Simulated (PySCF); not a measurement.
**Predicted spectroscopic data**

PySCF 2.14.0 with density-fitted response routines calculation with shielding tensors at PBE0/pcSseg-1 (GIAO) and GFN2-xTB structure; one averaged value for each set of equivalent atoms, no relativistic terms, in vacuum, one conformer.

δ = σ(ref) − σ, references computed at the same level: 1H and 13C vs TMS. Splittings of carbon signals by F and P are missing where no couplings were computed. Where no couplings were computed, multiplicities follow the n + 1 count of equivalent neighbours, and m marks all less simple cases (inequivalent or close neighbours, rings, F or P nearby). Shifts are as computed. Against solution values, carbons near 30 ppm lie about +3 ppm off and those near 130 ppm about +5 ppm. Of 1211 compounds with measured shifts, 218 miss one by over three times the rms of a fit or turn the order of signals round; such compounds aren't used in these exercises.

**1.** 3,4-difluorotoluene (SMILES c1(F)c(F)ccc(C)c1). 1H NMR (400 MHz, computed): δ 7.38 (m, 1H), 7.30 (m, 1H), 7.16 (m, 1H), 2.46 (s, 3H). 13C{1H} NMR (computed): δ 160.3, 158.4, 140.2, 129.7, 124.4, 124.2, 23.3.

**2.** `FC(F)c1ccccc1`, C7H6F2. 1H NMR (400 MHz, computed): δ 7.93 (m, 2H), 7.81 (m, 1H), 7.80 (m, 2H), 6.79 (m, 1H). 13C{1H} NMR (computed): δ 142.4 (C), 136.5 (CH), 134.2 (CH), 133.0 (CH), 122.8 (CH).

Of two timed runs behind this (PBE0/pcSseg-1 NMR shielding; inputs of 15 atoms), the shorter took 24 s of wall time and the longer 25 s, on one thread of Arm Neoverse V2 (where recorded). Some hosts were shared with other jobs, which can slow a run.
